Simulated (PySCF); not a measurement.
PySCF input:

```python
from pyscf import gto, scf, dft

mol = gto.M(
    atom='''
    In    0.00000000    0.00000000    0.00000000
    F    -0.00000000   -0.00000000   -1.85519970
    F     0.00000000    0.00000000    1.85519970
    ''',
    basis='def2-tzvpd',
    ecp='def2-tzvp',
    charge=1,
    spin=0,
    verbose=4,
)

mf = dft.RKS(mol, xc='m062x').density_fit(auxbasis='def2-universal-jkfit')
mf.grids.level = 4
mf.conv_tol = 1e-9
mf.max_cycle = 100
mf.max_memory = 1500
mf.kernel()
if not mf.converged:
    mf = mf.newton()
    mf.kernel(mf.make_rdm1())
mf.analyze()
```

Task: Which total energy does the run end on?

Result: -389.48136 Eh (M06-2X/def2-TZVPD).
